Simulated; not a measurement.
Atom: iridium atom, Ir (charge 0, quartet).

Parts of the frozen-core correlation energy in def2-SVP (unnamed code hartree). Frozen orbitals: 4; correlated occupied orbitals by spin: 6 and 3; virtual: 22 and 25.

```json
[
 {"term": "reference (HF)", "value": "-103.43852"},
 {"term": "MP2 opposite-spin", "value": "-0.10170"},
 {"term": "MP2 same-spin", "value": "(withheld)"},
 {"term": "CCSD correlation", "value": "-0.16569"},
 {"term": "(T)", "value": "(withheld)"},
 {"term": "CCSDT minus CCSD(T)", "value": "-0.00022"},
 {"term": "CCSDT(Q) minus CCSD(T)", "value": "-0.00044"},
 {"term": "T1 diagnostic", "value": "0.015"},
 {"term": "largest doubles amplitude", "value": "0.066"},
 {"term": "<S^2> of the reference", "value": "(withheld)"}
]
```

Problem. Fill in the missing entries.

Solution. 
- MP2 same-spin, value: -0.05932
- (T), value: -0.00300
- <S^2> of the reference, value: 3.767
